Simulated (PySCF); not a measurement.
States of one metal complex from SC-NEVPT2 in the d shell, PySCF, above the ground state:

```json
{"2S+1": "5", "degeneracy": "1", "energy / cm⁻¹": "0", "f (electric dipole)": "–"}
{"2S+1": "5", "degeneracy": "2", "energy / cm⁻¹": "3303", "f (electric dipole)": "0"}
{"2S+1": "3", "degeneracy": "2", "energy / cm⁻¹": "17238", "f (electric dipole)": "–"}
{"2S+1": "3", "degeneracy": "1", "energy / cm⁻¹": "18352", "f (electric dipole)": "–"}
{"2S+1": "3", "degeneracy": "1", "energy / cm⁻¹": "18453", "f (electric dipole)": "–"}
{"2S+1": "5", "degeneracy": "2", "energy / cm⁻¹": "18687", "f (electric dipole)": "1.0e-03"}
{"2S+1": "3", "degeneracy": "2", "energy / cm⁻¹": "20138", "f (electric dipole)": "–"}
{"2S+1": "3", "degeneracy": "2", "energy / cm⁻¹": "22326", "f (electric dipole)": "–"}
{"2S+1": "3", "degeneracy": "2", "energy / cm⁻¹": "23004", "f (electric dipole)": "–"}
{"2S+1": "3", "degeneracy": "1", "energy / cm⁻¹": "25611", "f (electric dipole)": "–"}
{"2S+1": "3", "degeneracy": "2", "energy / cm⁻¹": "26069", "f (electric dipole)": "–"}
{"2S+1": "3", "degeneracy": "2", "energy / cm⁻¹": "26432", "f (electric dipole)": "–"}
```

Task: Which of these complexes, all computed at model or optimised geometries, gave the data?
A. [Fe(NCSe)4]2- (d6, tetrahedral)
B. Fe(NH2)2 (d6, linear)
C. [MnCl6]3- (d4, octahedral)
D. CoF3 (d6, trigonal planar)

Result: D. CoF3 (d6, trigonal planar) has 5A1', then 5E'' at 3303, 3E' at 17238 cm⁻¹ (NEVPT2). The others: Fe(NH2)2 (d6, linear) has 5Ag, then 5B1g at 186, 5B2g at 3171 cm⁻¹ (NEVPT2); [Fe(NCSe)4]2- (d6, tetrahedral) has 5A'' (from 5E), then 5A' (from 5E) at 329, 5A' (from 5T2) at 4258 cm⁻¹ (NEVPT2); [MnCl6]3- (d4, octahedral) has 5B1g (from 5Eg), then 5A1g (from 5Eg) at 8173, 3Eg (from 3T1g) at 14362 cm⁻¹ (NEVPT2).

On CoF3: NEVPT2 lifts 5E' from 13578 to 18687 cm⁻¹; on the d shell alone such lifts tend to overshoot. NEVPT2 on the d shell alone tends to put d–d bands too high for such charged or covalently bound ions.

Cost: 4 timed runs behind this (inputs of 4 to 13 atoms) needed 6.2 s to 1.7 min of wall time each, on one thread of Arm Neoverse V1 or Arm Neoverse V2. The hosts were shared with other jobs, which can slow a run.
